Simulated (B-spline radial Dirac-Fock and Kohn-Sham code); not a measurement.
Core and valence levels of Db⁹⁷⁺

System: Db⁹⁷⁺, [He] 2s2 2p4 (predicted ground configuration); nuclear rms radius 5.9599 fm (A = 268).

Calculated with a radial finite-basis atomic code, using Dirac-Fock ΔSCF + Breit + QED. No correlation. Energies are counted from the vacuum level.

All terms are in eV, carry their sign (relaxation lowers the binding energy) and add up to the binding energy; ⟨r⟩ is the mean radius of the orbital in the initial state.

| subshell | −ε (Koopmans) | relaxation | Gaunt | retardation | QED | binding energy | ⟨r⟩ (bohr) |
| --- | --- | --- | --- | --- | --- | --- | --- |
| K (1s) | 174684.2 | -25.32 | -730.19 | 48.63 | -418.55 | 173558.8 | 0.011 |
| L1 (2s) | 43519.8 | -2.75 | -93.69 | 6.97 | -79.92 | 43350.4 | 0.045 |
| L2,3 (2p) | 37566.6 | -2.93 | -107.43 | 21.23 | -13.86 | 37463.6 | 0.047 |

For the deepest level, K (1s), the Breit terms make up -0.393 % of the binding energy, QED -0.241 % and orbital relaxation -0.015 %.

Going to the tabulated ground configuration of the next ion removes an electron from L2,3 (2p), computed at 37463.6 eV. NIST lists 34800 ± 400 eV as the ionisation energy of this species (theoretical), -2663.59 eV from the computed value. Where a p, d or f shell is open in either ion the computed value averages over both j values and all terms, while the table refers to the lowest levels; that difference holds spin-orbit splitting (largest in heavy or highly charged ions), term energies where several electrons share open shells, and correlation, and it can reach 10 % or more.
